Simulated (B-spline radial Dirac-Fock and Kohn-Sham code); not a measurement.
Model: configuration-average Dirac-Fock orbitals. Program: a radial B-spline solver.

Question: This computed X-ray form factor belongs to an atom or ion in its tabulated ground configuration. Which?

```csv
sin θ/λ (Å⁻¹),f₀
0.05,89.964
0.25,73.811
0.35,65.566
0.6,50.776
0.7,46.288
0.9,38.965
1.8,20.248
2.5,14.505
3.5,10.667
```

Answer: Np²⁺, with 91 electrons in [Rn] 5f5. f₀ tends to the number of electrons as s goes to zero, which the first rows give only roughly, and the rate of fall reflects the nuclear charge, 93.

Question: This computed X-ray form factor belongs to an atom or ion in its tabulated ground configuration. Which?

| sin θ/λ (Å⁻¹) | f₀ |
| --- | --- |
| 0.1 | 9.968 |
| 0.15 | 9.929 |
| 0.2 | 9.874 |
| 0.25 | 9.805 |
| 0.6 | 8.944 |
| 1.1 | 7.001 |
| 1.4 | 5.758 |
| 2 | 3.700 |
| 3 | 1.937 |

Answer: Cu¹⁹⁺, with 10 electrons in [He] 2s2 2p6. f₀ tends to the number of electrons as s goes to zero, which the first rows give only roughly, and the rate of fall reflects the nuclear charge, 29.

Question: This computed X-ray form factor belongs to an atom or ion in its tabulated ground configuration. Which?

| sin θ/λ (Å⁻¹) | f₀ |
| --- | --- |
| 0.2 | 24.731 |
| 0.25 | 24.581 |
| 0.6 | 22.715 |
| 0.7 | 21.962 |
| 1 | 19.337 |
| 1.1 | 18.391 |
| 2 | 10.701 |
| 2.5 | 8.059 |
| 4 | 4.952 |

Answer: Gd³⁹⁺, with 25 electrons in [Ar] 3d7. f₀ tends to the number of electrons as s goes to zero, which the first rows give only roughly, and the rate of fall reflects the nuclear charge, 64.

Question: This computed X-ray form factor belongs to an atom or ion in its tabulated ground configuration. Which?

```
sin θ/λ (Å⁻¹)      f₀
         0.11  47.747
         0.14  47.592
         0.19  47.252
         0.39  44.968
         0.47  43.694
         0.56  42.068
         0.95  33.766
         1.94  18.150
         2.31  15.588
```

Answer: Pa⁴³⁺, with 48 electrons in [Kr] 4d10 4f2. f₀ tends to the number of electrons as s goes to zero, which the first rows give only roughly, and the rate of fall reflects the nuclear charge, 91.

Question: This computed X-ray form factor belongs to an atom or ion in its tabulated ground configuration. Which?

```
sin θ/λ (Å⁻¹)      f₀
          0.1  49.746
          0.4  46.157
            1  32.155
          1.2  27.648
          1.4  23.856
          1.8  18.581
          2.5  14.007
          3.5   9.820
            5   5.874
```

Answer: Ra³⁸⁺, with 50 electrons in [Kr] 4d10 4f4. f₀ tends to the number of electrons as s goes to zero, which the first rows give only roughly, and the rate of fall reflects the nuclear charge, 88.
